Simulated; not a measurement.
Ideal-gas functions of C$_{2}$H$_{4}$BrClSi (`C=C[SiH](Cl)Br`) at 800 K and 1 bar, from a frequency run at PBE0-D4/def2-TZVP.

Molar mass 171.5 g/mol, point group C1 (symmetry number 1), electronic degeneracy 1, moments of inertia 236.322, 380.139, 583.456 u Å². Harmonic wavenumbers (cm⁻¹, unscaled): 68, 145, 159, 174, 296, 439, 522, 579, 734, 782, 796, 1012, 1020, 1037, 1285, 1442, 1668, 2261, 3135, 3164, 3220.

Use S(trans) = R[1.5 ln M + 2.5 ln T − 1.1517]; rotational temperatures θ = 24.2544 K / I; S(rot) = R[ln(√π/σ · √(T³/θAθBθC)) + 1.5]; for each mode x = 1.438777 ν̃/T, S = R[x/(eˣ − 1) − ln(1 − e⁻ˣ)] and H = RT x/(eˣ − 1); 1 cm⁻¹ = 0.0119627 kJ/mol; R = 8.31446 J/(mol·K).

Task: By hand: the entropy, in J/(mol·K).

Result: Translation 193.5. Rotation: θ = 0.1026, 0.0638, 0.0416 K, giving 134.7. Vibration, mode by mode: 25.79, 19.51, 18.75, 18.01, 13.65, 10.49, 9.14, 8.34, 6.58, 6.13, 6.01, 4.40, 4.35, 4.24, 2.98, 2.39, 1.73, 0.73, 0.20, 0.19, 0.17, in all 163.8. Electronic 0.0. Sum 492.0 J/(mol·K).

Task: By hand: H − E and G − E in kJ/mol, counted from the electronic energy.

Result: Zero-point energy ½ × 23938 × 0.0119627 = 143.2; thermal vibration 61.8; translation, rotation and pV give 4 RT = 26.6. H − E = 231.6 kJ/mol, and G − E = 231.6 − 800 × 492.0/1000 = -162.0 kJ/mol.

Vibration gives 33 % of the entropy, 45.3 J/(mol·K) of it from the modes under 150 cm⁻¹: soft modes count most, and the harmonic formula is weakest for them. The sum counts one conformer and one mirror image; others add a mixing term.

Wall times of runs on this molecule (9 atoms): PBE0-D4/def2-TZVP relaxation, 37 s; PBE0-D4/def2-TZVP vibrational analysis, 2.5 min. They ran on 4 threads of Arm Neoverse V2. The hosts were shared, and the program was a development build.
